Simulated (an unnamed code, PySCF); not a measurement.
Gas-phase reaction (SMILES): [Cl][Ge]([Cl])([Cl])[Cl] + [H][H] (H2) → [Cl][GeH]([Cl])[Cl] + Cl (HCl); hydrogen cleaves one Ge-Cl bond, a model of a ligand-exchange step.

Geometries: B3LYP-D3(BJ)/def2-TZVP minima from the unnamed code. Valence correlation only, unless marked. No spin-orbit coupling. The frozen core is the preceding noble-gas configuration, with the filled d and f shells of earlier blocks. Non-relativistic. CBS(X,Y): correlation extrapolated as X^-3; Hartree-Fock from the larger set. Thermal terms are rigid-rotor harmonic-oscillator values from B3LYP-D3(BJ) frequencies (unnamed code or PySCF) at 298.15 K and 1 atm. 1 Eh = 627.5095 kcal/mol.

```tsv
species	E, CCSD(T)/CBS(def2-TZVPPD,def2-QZVPPD) (unnamed code) (Eh)	E, PBE0-D4/def2-TZVPD (unnamed code + dftd4) (Eh)	H - E (Eh)
[Cl][Ge]([Cl])([Cl])[Cl]	-3914.80489	-3917.18494	0.01375
[H][H] (H2)	-1.17452	-1.16831	0.01336
[Cl][GeH]([Cl])[Cl]	-3455.58285	-3457.67133	0.01892
Cl (HCl)	-460.37886	-460.66608	0.01000
```

Task: Work out ΔE and ΔH at 298.15 K at the first level, then ΔH at the second.

Result: 
1. ΔE = [(-3455.58285) + (-460.37886)] - [(-3914.80489) + (-1.17452)] = 0.01770 Eh = 11.1 kcal/mol at CCSD(T)/CBS(def2-TZVPPD,def2-QZVPPD).
2. The terms H - E add up to 0.00181 Eh, so ΔH = (0.01770 + (0.00181))×627.5095 = 12.2 kcal/mol.
3. At PBE0-D4/def2-TZVPD the same steps give ΔE = 9.9 and ΔH = 11.1 kcal/mol, a shift of -1.2 from the first level (taken before rounding).
4. These values are not checked against measurement here, since the tables used lack a sound gas-phase enthalpy of formation for at least one species.
